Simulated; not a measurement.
Q: These are the eigenvalues of the occupied orbitals of an atom or ion with whole-number occupations (hartree). All-electron calculation, Dirac Kohn-Sham, BLYP, spin-unpolarised, spherical densities, finite nucleus; Fermi nuclear charge, rms radius of each element as measured or else 0.836 A^(1/3) + 0.57 fm. Program: a radial shooting solver on a logarithmic mesh with Libxc functionals.

1s1/2: -4250.557
2s1/2: -794.1665
2p1/2: -766.6722
2p3/2: -626.0075
3s1/2: -200.6790
3p1/2: -187.9833
3p3/2: -155.5767
3d3/2: -135.1442
3d5/2: -128.5660
4s1/2: -51.33138
4p1/2: -45.57464
4p3/2: -37.12654
4d3/2: -27.86994
4d5/2: -26.31570
4f5/2: -14.15056
4f7/2: -13.74579
5s1/2: -11.62591
5p1/2: -9.38680
5p3/2: -7.39103
5d3/2: -4.10208
5d5/2: -3.80773
6s1/2: -2.10919
6p1/2: -1.47462
6p3/2: -1.16193
5f5/2: -0.48889

Which element is it, and in what charge state? The configuration may be excited. Open shells, if any, fill j = l - 1/2 first.

A: Z = 92, uranium, charge +2: U2+ in [Rn] 5f4. The list shows which subshells hold electrons but not how many an open one holds; the 1s level, -4250.6 hartree, gives Z - s = 92.2 by -(Z - s)^2/2, which with screening and relativity narrows Z to a few neighbours, and the depths of the outer levels then fix element, charge and occupations together.

Cost: the run behind this took 0.27 s (wall time) on one thread of Arm Neoverse N1. The host was shared with other jobs.
